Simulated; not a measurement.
**Nudged elastic band run: Ta$_{4}$S$_{8}$O**

Input:

```yaml
crystal:
  lattice:
    - [6.68, 0.0, 0.0]
    - [-3.34, 5.78505, 0.0]
    - [0.0, 0.0, 16.15]
  atoms:
    - { symbol: Ta, position: [0.00191381, -0.00137043, 0.16079542] }
    - { symbol: S, position: [0.33235286, 0.1638929, 0.25956459] }
    - { symbol: S, position: [0.33138171, 0.16341622, 0.0624591] }
    - { symbol: Ta, position: [-0.01906165, 0.48819566, 0.16111439] }
    - { symbol: S, position: [0.33529842, 0.66534987, 0.24976342] }
    - { symbol: S, position: [0.33530067, 0.66535986, 0.07494712] }
    - { symbol: Ta, position: [0.51248661, 0.01971603, 0.16111571] }
    - { symbol: S, position: [0.83676969, 0.16390495, 0.25957493] }
    - { symbol: S, position: [0.83724927, 0.16342591, 0.06244842] }
    - { symbol: Ta, position: [0.51250525, 0.48820686, 0.16111344] }
    - { symbol: S, position: [0.83675809, 0.66827221, 0.25958908] }
    - { symbol: S, position: [0.83723586, 0.66924477, 0.06243189] }
    - { symbol: O, position: [0.33547021, 0.6652702, 0.34248162] }
basis:
  ecutwfc: 420.0
kpoints:
  mp_grid: { grid: [4, 4, 1] }
hamiltonian:
  xc: pbe
scf:
  occupations: { method: gaussian, width: 0.05 }
  lower_state_search: "off"
neb:
  images: 5
  f_tol: 0.03
  initial_path: idpp
  max_iterations: 80
  spring: 1.0
  final_atoms:
    - { symbol: Ta, position: [0.01250524, -0.01179317, 0.16111344] }
    - { symbol: S, position: [0.33675808, 0.16827218, 0.25958908] }
    - { symbol: S, position: [0.33723585, 0.16924474, 0.06243189] }
    - { symbol: Ta, position: [0.0124866, 0.519716, 0.16111571] }
    - { symbol: S, position: [0.33676968, 0.66390492, 0.25957493] }
    - { symbol: S, position: [0.33724926, 0.66342588, 0.06244842] }
    - { symbol: Ta, position: [0.48093834, -0.01180437, 0.16111439] }
    - { symbol: S, position: [0.83529841, 0.16534984, 0.24976342] }
    - { symbol: S, position: [0.83530066, 0.16535983, 0.07494712] }
    - { symbol: Ta, position: [0.5019138, 0.49862954, 0.16079542] }
    - { symbol: S, position: [0.83235285, 0.66389287, 0.25956459] }
    - { symbol: S, position: [0.8313817, 0.66341619, 0.0624591] }
    - { symbol: O, position: [0.8354702, 1.16527017, 0.34248162] }
  order_check: true
```

Command:

```bash
$ dft run input.yaml --threads 4 --pin off --max-ram 10240MiB --backend cpu --events-out ev --progress --plain --runs-dir out
```

Output, in part (warnings, iteration lines):

```
NEB end point (image 0): max|allowed force component| = 1.473e-2 eV/Å (the criterion of neb.relax_end_points is 1.000e-2)
NEB end point (image 6): max|allowed force component| = 1.473e-2 eV/Å (the criterion of neb.relax_end_points is 1.000e-2)
NEB iter   1: max|band force component| = 4.975e0 eV/Å  barrier→ = 4.1239 eV  barrier← = 4.1239 eV  Δτ_max = 0.2000 Å  (63 SCF iters)
NEB iter   2: max|band force component| = 4.825e0 eV/Å  barrier→ = 3.3100 eV  barrier← = 3.3100 eV  Δτ_max = 0.2000 Å  (45 SCF iters)
NEB iter   3: max|band force component| = 2.478e0 eV/Å  barrier→ = 2.7319 eV  barrier← = 2.7319 eV  Δτ_max = 0.1015 Å  (44 SCF iters)
NEB iter   4: max|band force component| = 1.848e0 eV/Å  barrier→ = 2.4306 eV  barrier← = 2.4306 eV  Δτ_max = 0.1019 Å  (44 SCF iters)
NEB iter   5: max|band force component| = 1.175e0 eV/Å  barrier→ = 2.2152 eV  barrier← = 2.2152 eV  Δτ_max = 0.2000 Å  (42 SCF iters)
NEB iter   6: max|band force component| = 5.203e-1 eV/Å  barrier→ = 2.0639 eV  barrier← = 2.0639 eV  Δτ_max = 0.0609 Å  (42 SCF iters)
NEB iter   7: max|band force component| = 3.466e-1 eV/Å  barrier→ = 2.0045 eV  barrier← = 2.0045 eV  CI = image 3  Δτ_max = 0.2000 Å  (34 SCF iters)
NEB iter   8: max|band force component| = 7.062e-1 eV/Å  barrier→ = 1.7896 eV  barrier← = 1.7896 eV  CI = image 3  Δτ_max = 0.1016 Å  (38 SCF iters)
NEB iter   9: max|band force component| = 5.596e-1 eV/Å  barrier→ = 1.6750 eV  barrier← = 1.6750 eV  CI = image 3  Δτ_max = 0.1007 Å  (35 SCF iters)
NEB iter  10: max|band force component| = 5.225e-1 eV/Å  barrier→ = 1.5789 eV  barrier← = 1.5789 eV  CI = image 3  Δτ_max = 0.1011 Å  (37 SCF iters)
NEB iter  11: max|band force component| = 5.550e-1 eV/Å  barrier→ = 1.5213 eV  barrier← = 1.5213 eV  CI = image 3  Δτ_max = 0.0500 Å  (38 SCF iters)
NEB iter  12: max|band force component| = 2.569e-1 eV/Å  barrier→ = 1.4883 eV  barrier← = 1.4883 eV  CI = image 3  Δτ_max = 0.1004 Å  (34 SCF iters)
NEB iter  13: max|band force component| = 1.634e-1 eV/Å  barrier→ = 1.4702 eV  barrier← = 1.4702 eV  CI = image 3  Δτ_max = 0.0383 Å  (36 SCF iters)
NEB iter  14: max|band force component| = 1.826e-1 eV/Å  barrier→ = 1.4650 eV  barrier← = 1.4650 eV  CI = image 3  Δτ_max = 0.0192 Å  (32 SCF iters)
NEB iter  15: max|band force component| = 1.073e-1 eV/Å  barrier→ = 1.4642 eV  barrier← = 1.4642 eV  CI = image 3  Δτ_max = 0.0381 Å  (31 SCF iters)
NEB iter  16: max|band force component| = 5.904e-2 eV/Å  barrier→ = 1.4638 eV  barrier← = 1.4638 eV  CI = image 3  Δτ_max = 0.0386 Å  (35 SCF iters)
NEB iter  17: max|band force component| = 4.708e-2 eV/Å  barrier→ = 1.4637 eV  barrier← = 1.4637 eV  CI = image 3  Δτ_max = 0.0381 Å  (34 SCF iters)
NEB iter  18: max|band force component| = 4.858e-2 eV/Å  barrier→ = 1.4637 eV  barrier← = 1.4637 eV  CI = image 3  Δτ_max = 0.0192 Å  (38 SCF iters)
NEB iter  19: max|band force component| = 4.556e-2 eV/Å  barrier→ = 1.4637 eV  barrier← = 1.4637 eV  CI = image 3  Δτ_max = 0.0191 Å  (30 SCF iters)
NEB iter  20: max|band force component| = 3.508e-2 eV/Å  barrier→ = 1.4637 eV  barrier← = 1.4637 eV  CI = image 3  Δτ_max = 0.0381 Å  (30 SCF iters)
NEB iter  21: max|band force component| = 4.712e-2 eV/Å  barrier→ = 1.4637 eV  barrier← = 1.4637 eV  CI = image 3  Δτ_max = 0.0035 Å  (30 SCF iters)
NEB iter  22: max|band force component| = 2.809e-2 eV/Å  barrier→ = 1.4637 eV  barrier← = 1.4637 eV  CI = image 3  Δτ_max = 0.0000 Å  (386 SCF iters)
```

The run converged. By the program's own check the climbing image is a first-order saddle point (lowest curvatures found: -18.23 and 2.11 eV/Å²). Limits of this set-up: coarse k mesh, slab without dipole correction, a typed lattice constant that wasn't relaxed here.

Final band (atoms are numbered from 1 in the order of the input):

| image | path coordinate (Å) | energy (eV) | S5–O13 (Å) | S8–O13 (Å) |
| --- | --- | --- | --- | --- |
| 0 | 0.00 | 0.00 | 1.50 | 3.60 |
| 1 | 0.77 | 0.56 | 1.52 | 3.01 |
| 2 | 1.55 | 0.80 | 1.60 | 2.66 |
| 3 | 2.32 | 1.46 | 1.97 | 1.97 |
| 4 | 3.09 | 0.80 | 2.66 | 1.60 |
| 5 | 3.86 | 0.56 | 3.01 | 1.52 |
| 6 | 4.64 | 0.00 | 3.60 | 1.50 |

Time of the run: 7.6 min on 4 threads of AMD EPYC 9R45 96-Core Processor (Zen 5), on a shared host, peak memory 3.4 GiB.
